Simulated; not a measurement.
An input meant for C4H11OSb⁺, that is SbMe2(OEt) with one electron fewer (charge 1, doublet).

```yaml
crystal:
  periodic: [false, false, false]
  atoms:
    - {symbol: C, position_ang: [2.405872, 0.985317, -0.316095]}
    - {symbol: C, position_ang: [-0.354180, 2.541501, -0.265375]}
    - {symbol: C, position_ang: [-0.862677, -1.482460, 0.835001]}
    - {symbol: C, position_ang: [-1.459647, -2.505515, -0.121937]}
    - {symbol: O, position_ang: [-0.216130, -0.485112, 0.066551]}
    - {symbol: Sb, position_ang: [0.673075, 1.093080, 1.008802]}
    - {symbol: H, position_ang: [2.045384, 0.570700, -1.277687]}
    - {symbol: H, position_ang: [3.178240, 0.316822, 0.109855]}
    - {symbol: H, position_ang: [2.836741, 1.993844, -0.473947]}
    - {symbol: H, position_ang: [-1.334690, 2.811653, 0.171353]}
    - {symbol: H, position_ang: [-0.507299, 2.055246, -1.248395]}
    - {symbol: H, position_ang: [0.259551, 3.456445, -0.384879]}
    - {symbol: H, position_ang: [-0.156076, -1.998390, 1.534694]}
    - {symbol: H, position_ang: [-1.676943, -1.059331, 1.477596]}
    - {symbol: H, position_ang: [-1.976823, -3.315378, 0.432680]}
    - {symbol: H, position_ang: [-2.190006, -2.019874, -0.800366]}
    - {symbol: H, position_ang: [-0.664372, -2.958557, -0.747872]}
basis:
  gaussian: {orbitals: def2-mTZVP}
total_charge: 1
magnetization: {spin_polarized: true, initial_magnetization: 1}
hamiltonian: {xc: {name: HF}}
correlation: {method: mp2, frozen_orbitals: {C: 9}}
scf: {omitted_lower_state_checks: [starts]}
output: {forces: true}
```

```sh
$ dft run in.yaml --threads 4 --pin off --events-out ev --progress --plain --max-ram 4787MiB
```

Output, abridged:

```
Functional definition: HF
Error: "frozen_orbitals" has no count for O
```

**Question.** What is wrong with this run?

**Answer.** Frozen orbitals are typed for one element alone, and the program wants a count for each (the count typed has to fit that element's core, too). The input was rejected before any iteration.

Cost: the calculation behind this (17 atoms in its input) lasted 0.05 s of wall time on 4 threads of Intel Xeon Platinum 8259CL. The host was shared, so the time is rough. The program was a development build.
